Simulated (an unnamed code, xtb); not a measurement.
Relative energy of two structures of C4H9AlS

Structure X is `C=C[CH2][Al]([CH3])[SH]`, a singlet and structure Y is a singlet given by its coordinates. Both are isolated molecules in the gas phase, relaxed with B3LYP-D3(BJ)/def2-SVP; the shapes shown needn't be the lowest conformers.

X (Å):

```xyz
15

C    -1.3091   -2.2306   -2.6734
C    -0.7350   -1.9721   -1.4891
C     0.2498   -0.8906   -1.1990
C     0.3605    2.1314    0.5021
Al   -0.5925    0.7814   -0.5413
S    -2.6879    1.1110   -1.0918
H    -2.0546   -3.0220   -2.7845
H    -1.0423   -1.6682   -3.5748
H    -1.0505   -2.5728   -0.6251
H     0.7967   -0.5943   -2.1145
H     1.0093   -1.2127   -0.4655
H     0.6301    1.7345    1.4970
H     1.3068    2.4193    0.0117
H    -0.2336    3.0459    0.6572
H    -2.7688   -0.0890   -1.7223
```

Y (Å):

```xyz
15

C     0.7664   -0.2348   -3.8524
C     1.3766   -0.4571   -2.6748
C    -1.3243    0.5819   -0.8450
C     1.5368   -0.4603    0.6729
Al    0.5097   -0.0962   -0.9616
S     2.2144    1.2917    0.4663
H    -0.2495    0.1775   -3.9104
H     1.2367   -0.4472   -4.8220
H     2.3941   -0.8754   -2.7332
H    -1.5345    1.3339   -1.6241
H    -1.5289    1.0485    0.1329
H    -2.0598   -0.2316   -0.9772
H     2.3732   -1.1653    0.7637
H     0.9888   -0.4279    1.6258
H     3.1560    0.9998   -0.4615
```

Close contacts (Å): C1–C2 1.34, C2–Al5 1.95, C3–Al5 1.96, C4–Al5 1.96, C4–S6 1.89, Al5–S6 2.62, C1–H7 1.10, C1–H8 1.10, C2–H9 1.10, C3–H10 1.10, C3–H11 1.10, C3–H12 1.10, C4–H13 1.10, C4–H14 1.10, S6–H15 1.35.

Problem. Which of the two would you expect CCSD(T)/def2-SVP + ΔMP2/def2-TZVPP electronic energies to favour?

Solution. Structure X; the calculation gives E(Y) − E(X) = +29.6 kcal/mol.

How the difference moves with the method:

| level | geometry | E(Y) − E(X) (kcal/mol) | departure from the last row (kcal/mol) | job, with rough time for the two |
| --- | --- | --- | --- | --- |
| GFN2-xTB | GFN2-xTB | +36.9 | +7.3 | optimisation |
| HF/STO-3G | GFN2-xTB | +29.3 | −0.2 | single point, 0.92 s |
| r2SCAN-D4/def2-SVP | GFN2-xTB | +33.1 | +3.5 | single point, 6.8 s |
| B3LYP-D3(BJ)/def2-SVP | B3LYP-D3(BJ)/def2-SVP | +31.9 | +2.3 | optimisation, 3.7 min |
| HF/def2-SVP | B3LYP-D3(BJ)/def2-SVP | +33.3 | +3.7 | part of the CCSD(T) run |
| MP2/def2-SVP | B3LYP-D3(BJ)/def2-SVP | +33.5 | +3.9 | part of the CCSD(T) run |
| CCSD(T)/def2-SVP | B3LYP-D3(BJ)/def2-SVP | +32.0 | +2.4 | single point |
| CCSD(T)/def2-SVP + ΔMP2/def2-TZVPP | B3LYP-D3(BJ)/def2-SVP | +29.6 |  | single point, 78 s |

None of the levels shown reverses the order. The largest departure from CCSD(T)/def2-SVP + ΔMP2/def2-TZVPP is that of GFN2-xTB, 7.3 kcal/mol. The last row adds to CCSD(T) the change of the MP2 difference between the two basis sets, here −2.4 kcal/mol.

With thermal terms from frequencies at re-optimised GFN2-xTB minima (ideal gas, soft modes damped towards free rotors, one conformer each, 298.15 K, 1 atm): the zero-point term adds −0.9 kcal/mol; ΔH is +28.7 and ΔG +28.6 kcal/mol.

The correlated steps freeze 14 core orbitals. Codes used: unnamed code, xtb 6.7.1; the last row on 2 threads of Intel(R) Xeon(R) Platinum 8259CL CPU @ 2.50GHz (Skylake/Cascade Lake) on a shared host.
